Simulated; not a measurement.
The numbers below are computed, except where a source is named.
All-electron atom: the praseodymium ion Pr+ in [Xe] 4f3 6s1. Level of theory: Dirac Kohn-Sham, PBE, spin-unpolarised, spherical densities, finite nucleus; open shells fill j = l - 1/2 first; Fermi nuclear charge, rms radius 4.8919 fm (a radial shooting solver on a logarithmic mesh with Libxc functionals).

Radial electron density D(r) = 4 pi r^2 rho(r):

r (bohr),D(r) (e/bohr)
0.003358,20.22
0.00391,24.93
0.004552,30.41
0.005341,36.99
0.006218,43.90
0.007239,51.24
0.008427,58.68
0.009811,65.75
0.01142,71.88
0.0133,76.46
0.01548,78.96
0.01816,79.08
0.02115,77.02
0.02462,73.73
0.02866,70.65
0.03336,69.58
0.03884,72.04
0.04522,78.50
0.05264,87.74
0.06177,97.17
0.07191,101.9
0.08372,99.84
0.09746,91.60
0.1135,81.48
0.1321,75.50
0.1538,77.19
0.179,84.13
0.2101,88.54
0.2446,82.28
0.2847,65.56
0.3315,46.38
0.3859,34.53
0.4492,33.33
0.5229,37.37
0.6088,38.50
0.7144,32.80
0.8317,23.80
0.9682,16.02
1.127,11.54
1.312,9.475
1.528,7.997
1.778,6.155
2.07,4.101
2.43,2.307
2.828,1.243
3.293,0.7059
3.833,0.4535
4.463,0.3020
5.195,0.1806
6.048,0.08913
7.041,0.03454
8.262,0.009282
9.619,0.001879
11.2,0.0002596

D(r) has 4 maxima, at r = 0.0169, 0.0743, 0.208, 0.580 bohr, and minima at 0.0326, 0.137, 0.421 bohr, inside which lie 2.01, 11.17, 29.02 electrons.

The calculation behind this needed 0.16 s on one thread of Arm Neoverse V2. The host was shared, so the time is rough.
